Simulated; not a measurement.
Q: All-electron atom: the mendelevium ion Md95+ in [He] 2s2 2p2. Calculated with a radial shooting solver on a logarithmic mesh with Libxc functionals: non-relativistic Kohn-Sham, LDA (Slater exchange, Perdew-Wang correlation), spin-unpolarised, spherical densities, point nucleus; relativity is left out, which matters for an element this heavy. Some entries of the table are withheld. Estimate them.

orbital  occ.  eigenvalue (hartree)  <r^2> (bohr^2)  <r> (bohr)
1s          2             -4923.863             (1)     0.01494
2s          2             -1184.089        0.004299     0.06068
2p          2             -1172.715             (2)         (3)

A: 
(1) 1s <r^2> (bohr^2): 0.0002979
(2) 2p <r^2> (bohr^2): 0.003113
(3) 2p <r> (bohr): 0.05089

Cost: the calculation behind this took 0.02 s on one thread (processor not recorded).
